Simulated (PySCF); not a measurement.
Level of theory: B3LYP-D3(BJ)/def2-TZVP // BP86-D3(BJ)/def2-SVP (PySCF). All species are isolated molecules in the gas phase. One relaxed conformer stands for a flexible species; it need not be the lowest. B3LYP has the VWN-RPA correlation part, as in Gaussian. 

Reference species: [Zn(OCH3)(F)] (neutral, multiplicity 1).

```yaml
mean_distance_from_the_central_atom_to_its_bonded_neighbours: 1.759 Å
charge on the central atom (meta-Löwdin): 1.35 e
```

Changed species: [Zn(OCH3)(Cl)] (Y = Cl; the reference has Y = F).

What does the change do to the mean distance from the central atom to its bonded neighbours and charge on the central atom (meta-Löwdin)?

the mean distance from the central atom to its bonded neighbours goes up by 0.184 Å, to 1.943 Å; the charge on the central atom (meta-Löwdin) drops by 0.09 e, to 1.26 e.
